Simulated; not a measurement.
Values are calculated unless marked as measured or tabulated.
Ionisation ladder of zinc, from Zn to Zn10+. Each ion is in the ground configuration listed by NIST, and IE = E(next ion) - E(this ion). Code: a radial shooting solver on a logarithmic mesh with Libxc functionals. Model: Dirac Kohn-Sham, PBE, spin-unpolarised, spherical densities, finite nucleus; open shells fill j = l - 1/2 first; Fermi nuclear charge, rms radius 3.9283 fm.

| species | configuration | IE, Delta-SCF (eV) | -e(HOMO) (eV) | HOMO | IE, NIST (eV) | kind | error (eV) |
|---|---|---|---|---|---|---|---|
| Zn | [Ar] 3d10 4s2 | 9.889 | 5.978 | 4s1/2 | 9.394 | exp. | +0.495 |
| Zn+ | [Ar] 3d10 4s1 | 18.443 | 13.997 | 4s1/2 | 17.964 | exp. | +0.478 |
| Zn2+ | [Ar] 3d10 | 40.376 | 30.709 | 3d5/2 | 39.723 | exp. | +0.652 |
| Zn3+ | [Ar] 3d9 | 61.628 | 50.542 | 3d5/2 | 59.57 | exp. | +2.055 |
| Zn4+ | [Ar] 3d8 | 85.458 | 73.141 | 3d5/2 | 83 | semi-emp. | +2.858 |
| Zn5+ | [Ar] 3d7 | 111.58 | 98.157 | 3d5/2 | 108 | semi-emp. | +3.6 |
| Zn6+ | [Ar] 3d6 | 139.81 | 125.36 | 3d5/2 | 134 | semi-emp. | +5.9 |
| Zn7+ | [Ar] 3d5 | 169.99 | 154.58 | 3d5/2 | 174 | semi-emp. | -3.9 |
| Zn8+ | [Ar] 3d4 | 202.67 | 186.30 | 3d3/2 | 203 | semi-emp. | -0.3 |
| Zn9+ | [Ar] 3d3 | 236.58 | 219.33 | 3d3/2 | 238 | theory | -1.4 |
| Zn10+ | [Ar] 3d2 | 272.21 | 254.12 | 3d3/2 | 274.4 | semi-emp. | -2.2 |

Reference values: NIST Atomic Spectra Database (exp. = measured, semi-emp. = semi-empirical, theory = theoretical value adopted there). Errors are taken from the NIST values before rounding. The ionisation energy per charge of the ion left behind rises most, in proportion, at Zn2+ ([Ar] 3d10), from 9.221 to 13.459 eV. Against the entries that are not theoretical the mean signed error is +2.1 % and the largest +5.3 %. Spin polarisation and multiplet splitting are left out, so open shells lie too high by an amount that depends on their filling.

Beside tabulated values, note that spin-unpolarised runs miss the spin-polarisation part of the exchange energy of open shells.

Timing: 12 timed runs behind this took 0.07 to 3.3 s of wall time each (median 0.08 s), on one thread (processor not recorded).
